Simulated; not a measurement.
Start from `FC[CH](Cl)[GeH3]` and change one atom or group to get `FCC(F)Cl`.

PBE0-D4/def2-TZVP geometries, multiplicity 1. Each molecule was computed in one conformer, which needn't be the lowest.

Scalar relativity is left out up to krypton.

| property | `FC[CH](Cl)[GeH3]` |
| --- | --- |
| LUMO energy (B3LYP/def2-TZVPP) / eV | -0.09 |
| HOMO–LUMO gap (PBE/def2-TZVPP) / eV | 6.01 |
| LUMO energy (ωB97M-V/def2-TZVPP) / eV | 1.96 |
| HOMO energy (B3LYP/def2-TZVPP) / eV | -7.90 |
| HOMO–LUMO gap (PBE0/def2-TZVPP) / eV | 8.30 |
| size of the dipole moment (ωB97M-V/def2-TZVPP) / D | 2.55 |

**Question.** What does the change do to each property? (Best estimate.)

**Answer.** Computed: 
```tsv
property	`FCC(F)Cl`	shift
LUMO energy (B3LYP/def2-TZVPP) / eV	0.03	0.12
HOMO–LUMO gap (PBE/def2-TZVPP) / eV	6.79	0.78
LUMO energy (ωB97M-V/def2-TZVPP) / eV	2.45	0.49
HOMO energy (B3LYP/def2-TZVPP) / eV	-8.86	-0.96
HOMO–LUMO gap (PBE0/def2-TZVPP) / eV	9.45	1.15
size of the dipole moment (ωB97M-V/def2-TZVPP) / D	1.48	-1.07
```

With PBE0 the HOMO falls by 0.98 eV and the LUMO rises by 0.18 eV, so the gap widens by about 1.16 eV. PBE moves the HOMO by -0.78 eV and ωB97M-V by -1.09 eV. Dipoles are sizes alone; their direction can turn.

B3LYP here is the variant with VWN-RPA as its local correlation; programs differ in this.

Positive LUMOs are unbound, so they and the gaps depend on the basis.

Wall-clock times of runs on species here (8 to 11 atoms): PBE0-D4/def2-TZVPP single point (2 runs), 3.5 to 6.5 s each; PBE0-D4/def2-TZVP vibrational analysis, 2.2 min. They ran on 2 threads of AMD EPYC 7R13 (where recorded). Some hosts were shared with other jobs. The program was a development build.
